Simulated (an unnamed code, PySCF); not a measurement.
Gas-phase reaction R1 → P1 + P2, each structure at its B3LYP-D3(BJ)/def2-TZVP stationary point, reached from a drawn start (curvature not checked).
R1, ClH5OSi (SMILES O.[SiH3]Cl) (charge 0, multiplicity 1):
```xyz
8

Si    -0.02489    -0.05000     1.04552
Cl     0.08178    -0.13104     3.12923
H      1.37054    -0.03715     0.57160
H     -0.73897     1.19513     0.72009
H     -0.74938    -1.25947     0.62397
O     -0.24104     0.06721    -1.74512
H      0.11515     0.87379    -2.13305
H      0.18680    -0.65847    -2.21234
```
P1: HCl (SMILES Cl), charge 0, multiplicity 1.
P2: H4OSi (SMILES O[SiH3]), charge 0, multiplicity 1.

P less R. No zero-point or thermal terms. One arrangement of each flexible species, with no search for the lowest. No counterpoise correction.

Correlated levels freeze the cores. CBS: X⁻³ extrapolation of the correlation energy, Hartree–Fock from the larger set.

Programs: unnamed code; PySCF for the D3/D4 terms. All values are computed, each at the level named.

The comparison value is 6.40 kcal/mol (MP2/CBS(aug-cc-pV(T+d)Z, aug-cc-pV(Q+d)Z) + ΔCCSD(T)/aug-cc-pV(T+d)Z). It is a level with limits of its own, not the exact answer.

Task: Order these levels by how close they come to the comparison value for the reaction energy, closest first: MP2/aug-cc-pV(T+d)Z, CAM-B3LYP-D3(BJ)/def2-TZVPPD, B3LYP/def2-TZVPPD, r2SCAN/def2-TZVPPD, B2PLYP/def2-TZVPPD. Give each level's value less the comparison value.

Result: MP2/aug-cc-pV(T+d)Z (-0.05 kcal/mol), r2SCAN/def2-TZVPPD (0.38 kcal/mol), CAM-B3LYP-D3(BJ)/def2-TZVPPD (-0.96 kcal/mol), B2PLYP/def2-TZVPPD (-1.35 kcal/mol), B3LYP/def2-TZVPPD (-2.12 kcal/mol)
